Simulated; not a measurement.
Species: neutral gallium. Configuration: [Ar] 3d10 4s2 4p1. Method: scalar-relativistic Kohn-Sham, RPBE, spin-unpolarised, spherical densities, point nucleus; computed with a radial shooting solver on a logarithmic mesh with Libxc functionals.

Unscreened Slater integrals over Kohn-Sham orbitals (hartree).

| integral | value |
|---|---|
| F0(4p,4p) | 0.26351 |
| F2(4p,4p) | 0.12988 |
| F0(4p,4s) | 0.30869 |
| G1(4p,4s) | 0.18267 |
| F0(4p,3d) | 0.35672 |
| F2(4p,3d) | 0.057327 |
| G1(4p,3d) | 0.022117 |
| G3(4p,3d) | 0.017831 |
| F0(4p,3p) | 0.35981 |
| F2(4p,3p) | 0.045529 |
| G0(4p,3p) | 0.0097816 |
| G2(4p,3p) | 0.010976 |
| F0(4s,4s) | 0.38597 |
| F0(4s,3d) | 0.49705 |
| G2(4s,3d) | 0.049174 |
| F0(4s,3p) | 0.50474 |
| G1(4s,3p) | 0.026167 |
| F0(3d,3d) | 1.1541 |
| F2(3d,3d) | 0.52960 |
| F4(3d,3d) | 0.32871 |
| F0(3d,3p) | 1.2328 |
| F2(3d,3p) | 0.57904 |
| G1(3d,3p) | 0.71285 |
| G3(3d,3p) | 0.43306 |
| F0(3p,3p) | 1.3317 |
| F2(3p,3p) | 0.66470 |

Derived for the open shells (J is the average intra-shell exchange parameter used in DFT+U). 4p: J = F2/5 = 0.02598 hartree.

Timing: the calculation behind this took 0.11 s of wall time on one thread (processor not recorded).
